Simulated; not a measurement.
Values are calculated unless marked as measured or tabulated.
All-electron atom: Md78+ in [Ar] 3d5. Level of theory: Dirac Kohn-Sham, PBE, spin-unpolarised, spherical densities, point nucleus; open shells are shared between the two j in proportion to 2j + 1 (a radial shooting solver on a logarithmic mesh with Libxc functionals).

Normalised radial functions P(r) = r R(r) (large component), r in bohr:

| r | 2p1/2 | 3p1/2 | 3d3/2 |
|---|---|---|---|
| 0.0006843 | 0.2495 | 0.1363 | 0.0002 |
| 0.0009499 | 0.3230 | 0.1765 | 0.0005 |
| 0.001308 | 0.4196 | 0.2293 | 0.0009 |
| 0.001802 | 0.5512 | 0.3010 | 0.0018 |
| 0.002501 | 0.7373 | 0.4021 | 0.0038 |
| 0.003444 | 0.9891 | 0.5381 | 0.0076 |
| 0.004743 | 1.3352 | 0.7229 | 0.0158 |
| 0.006584 | 1.8147 | 0.9736 | 0.0334 |
| 0.009067 | 2.4198 | 1.2776 | 0.0697 |
| 0.01249 | 3.1411 | 1.6103 | 0.1440 |
| 0.01733 | 3.9042 | 1.8872 | 0.2957 |
| 0.02387 | 4.4681 | 1.9130 | 0.5724 |
| 0.03287 | 4.5633 | 1.4425 | 1.0393 |
| 0.04563 | 3.9347 | 0.2483 | 1.7380 |
| 0.06284 | 2.6972 | -1.4350 | 2.5120 |
| 0.08654 | 1.3436 | -2.8676 | 3.0274 |
| 0.1201 | 0.4165 | -3.0857 | 2.8298 |
| 0.1654 | 0.0719 | -2.0012 | 1.8736 |
| 0.2278 | 0.0054 | -0.7288 | 0.7752 |
| 0.3163 | 0.0001 | -0.1191 | 0.1598 |
| 0.4356 | 0.0000 | -0.0073 | 0.0137 |

2p1/2: eigenvalue -33746 eV, 0 radial nodes, <r> = 0.0386 bohr, 90 % of the charge inside 0.0661 bohr. 3p1/2: eigenvalue -12734.1 eV, 1 radial node at r = 0.0480 bohr, <r> = 0.114 bohr, 90 % of the charge inside 0.173 bohr. 3d3/2: eigenvalue -10645.2 eV, 0 radial nodes, <r> = 0.113 bohr, 90 % of the charge inside 0.173 bohr.

The run behind this took 0.07 s of wall time on one thread (processor not recorded).
